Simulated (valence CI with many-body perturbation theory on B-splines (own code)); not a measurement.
**Ds5+: calculated level list**

Computed by relativistic CI+MBPT: five valence electrons over a frozen Dirac-Fock core [Rn] 5f14, a basis of 7 s, 7 p, 8 d, 6 f, 4 g, 1 h functions for each j, with the one-electron correlation potential Σ1, the two-electron term Σ2, the three-electron term Σ3, Breit, model QED; selected CI, second order for the rest, scaled by the run's own slope (own B-spline code, finite nucleus).

No measured spectrum was set against this ion. As an estimate, terms of the open shell hold to 2 to 4 % of their energy, and close levels can change places; different configurations can be misplaced against each other by 1,000 to 8,000 cm⁻¹. Among the levels kept, up to 1500 cm⁻¹ of a level comes from second order outside the variational space, and about a tenth of that is noise between levels of different J, which matters for small intervals. Only levels of the ground parity were solved; by the run's estimate the other parity begins above the list, which can be wrong where configurations are misplaced.

Levels 1 to 33 of 33, with energies above the lowest level, (6d3/2^4 6d5/2) J=5/2. "Leading %" is the weight of the configuration and term that name the level; weights of strongly mixed levels are sums over their largest components and can fall short, so below about 35 % the name and the second component can differ from the true leading terms, or belong to a minority configuration. In the jj column 3d3/2^4 stands for four electrons in 3d with j = 3/2.

```tsv
No.	Configuration	Term	J	E (eV)	Leading %	Leading jj	g	Second component
1	6d⁵	⁶S	5/2	0.0000	31	6d3/2^4 6d5/2 (76 %)	1.532	30 % 6d⁵ ⁴P
2	6d⁵	⁶S	5/2	2.054	34	6d3/2^3 6d5/2^2 (68 %)	1.252	25 % 6d⁵ ²F
3	6d⁴7s	⁴P	1/2	2.839	33	6d3/2^4 7s (61 %)	2.398	22 % 6d⁴7s ⁶D
4	6d⁵	⁴D	3/2	3.225	41	6d3/2^3 6d5/2^2 (86 %)	1.283	32 % 6d⁵ ⁴P
5	6d⁵	⁴G	7/2	3.289	38	6d3/2^3 6d5/2^2 (94 %)	1.161	22 % 6d⁵ ⁴D
6	6d⁵	⁴G	11/2	3.677	46	6d3/2^3 6d5/2^2 (93 %)	1.145	35 % 6d⁵ ²H
7	6d⁵	⁴D	5/2	3.844	38	6d3/2^3 6d5/2^2 (74 %)	1.175	17 % 6d⁵ ²D
8	6d⁵	⁴G	9/2	3.922	43	6d3/2^3 6d5/2^2 (86 %)	1.155	20 % 6d⁵ ²G
9	6d⁵	⁴P	1/2	4.513	26	6d3/2^3 6d5/2^2 (46 %)	2.011	25 % 6d⁴7s ⁶D
10	6d⁵	²F	7/2	4.610	30	6d3/2^3 6d5/2^2 (81 %)	1.098	24 % 6d⁵ ²G
11	6d⁵	²D	5/2	5.195	33	6d3/2^2 6d5/2^3 (68 %)	1.251	20 % 6d⁵ ⁴G
12	6d⁴7s	⁶D	3/2	5.208	64	6d3/2^3 6d5/2 7s (76 %)	1.725	21 % 6d⁴7s ⁴P
13	6d⁵	²D	3/2	5.330	50	6d3/2^3 6d5/2^2 (56 %)	0.828	20 % 6d⁵ ⁴F
14	6d⁵	⁴D	7/2	5.836	42	6d3/2^2 6d5/2^3 (78 %)	1.223	25 % 6d⁵ ⁴G
15	6d⁵	⁴D	1/2	6.015	45	6d3/2^2 6d5/2^3 (70 %)	0.883	22 % 6d⁵ ⁴P
16	6d⁵	⁴G	9/2	6.049	36	6d3/2^2 6d5/2^3 (64 %)	1.182	27 % 6d⁵ ²G
17	6d⁴7s	⁶D	5/2	6.208	56	6d3/2^3 6d5/2 7s (57 %)	1.434	9 % 6d⁴7s ⁴D
18	6d⁵	²I	11/2	6.267	54	6d3/2^2 6d5/2^3 (92 %)	1.073	39 % 6d⁵ ⁴G
19	6d⁵	⁴P	3/2	6.550	42	6d3/2^2 6d5/2^3 (79 %)	1.168	35 % 6d⁵ ⁴F
20	6d⁵	²F	5/2	6.621	34	6d3/2^2 6d5/2^3 (70 %)	1.062	15 % 6d⁵ ⁴D
21	6d⁴7s	⁶D	7/2	6.820	34	6d3/2^3 6d5/2 7s (45 %)	1.279	13 % 6d⁵ ²G
22	6d⁵	²I	13/2	6.933	98	6d3/2^2 6d5/2^3 (98 %)	1.077	
23	6d⁴7s	²P	1/2	7.100	28	6d3/2^3 6d5/2 7s (45 %)	1.336	18 % 6d⁴7s ⁶D
24	6d⁴7s	⁴F	9/2	7.170	23	6d3/2^3 6d5/2 7s (38 %)	1.244	22 % 6d⁴7s ⁶D
25	6d⁵	²G	7/2	7.229	21	6d3/2^2 6d5/2^3 (45 %)	1.110	17 % 6d⁵ ²F
26	6d⁵	⁴F	5/2	7.463	56	6d3/2^2 6d5/2^3 (79 %)	1.083	15 % 6d⁵ ²D
27	6d⁵	⁴F	9/2	7.620	40	6d3/2^2 6d5/2^3 (80 %)	1.140	38 % 6d⁵ ²H
28	6d⁵	²D	3/2	7.666	48	6d3/2^3 6d5/2 7s (39 %)	0.890	12 % 6d⁴7s ⁴F
29	6d⁵	²G	7/2	7.765	30	6d3/2^2 6d5/2^3 (58 %)	0.984	17 % 6d⁵ ²F
30	6d⁵	²S	1/2	8.334	36	6d3/2^2 6d5/2^3 (38 %)	1.817	19 % 6d⁵ ²P
31	6d⁴7s	⁴H	7/2	8.482	20	6d3/2^2 6d5/2^3 (36 %)	1.044	18 % 6d⁵ ²G
32	6d⁵	²D	3/2	8.558	36	6d3/2^2 6d5/2^3 (35 %)	0.950	11 % 6d⁴7s ⁴D
33	6d⁴7s	⁴G	5/2	8.601	40	6d3/2^3 6d5/2 7s (71 %)	0.882	16 % 6d⁴7s ⁴F
```

Where two levels of one J and parity lie close, their mixing, g and order are uncertain.

The ionisation energy to 6d⁴ ³P0 of the next ion comes out as 66.015 eV (NIST: 65 ± 2 eV (theoretical)). All 33 levels together are meant to be complete up to 8.808 eV.

Timing: the run behind this took 5.3 min of wall time on one thread of Arm Neoverse V1. The host was shared with other jobs, which can slow a run.
